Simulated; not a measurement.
The silicon ion Si7+, configuration [He] 2s2 2p(1/2: 2, 3/2: 1) (the NIST ground configuration).

All-electron calculation, Dirac Kohn-Sham, BLYP, spin-unpolarised, spherical densities, finite nucleus; Fermi nuclear charge, rms radius 3.1224 fm. Program: a radial shooting solver on a logarithmic mesh with Libxc functionals.

Energy parts (hartree):
part                      energy
total                 -263.08783
kinetic                264.15843
electron-nucleus      -578.09769
Hartree                 66.32524
exchange-correlation   -15.47382

Orbitals (lengths in bohr, moments of r in powers of bohr):
orbital,occ.,eigenvalue (hartree),<r^2>,small-component weight
1s1/2,2,-73.80155,0.01657,2.47e-03
2s1/2,2,-11.53631,0.3166,4.24e-04
2p1/2,2,-10.15548,0.2650,4.06e-04
2p3/2,1,-10.12408,0.2667,4.05e-04

The highest occupied level is 2p3/2 at -275.49 eV. Summed over all electrons, <r^2> = 1.463 bohr^2, which gives a Langevin (diamagnetic) susceptibility term of -1.16 x 10^-6 cm^3/mol. The density falls to 0.001 e/bohr^3 at r = 1.51 bohr. The electron density at the nucleus is 1933 e/bohr^3.

Timing: the run behind this took 0.04 s (wall time) on one thread (processor not recorded).
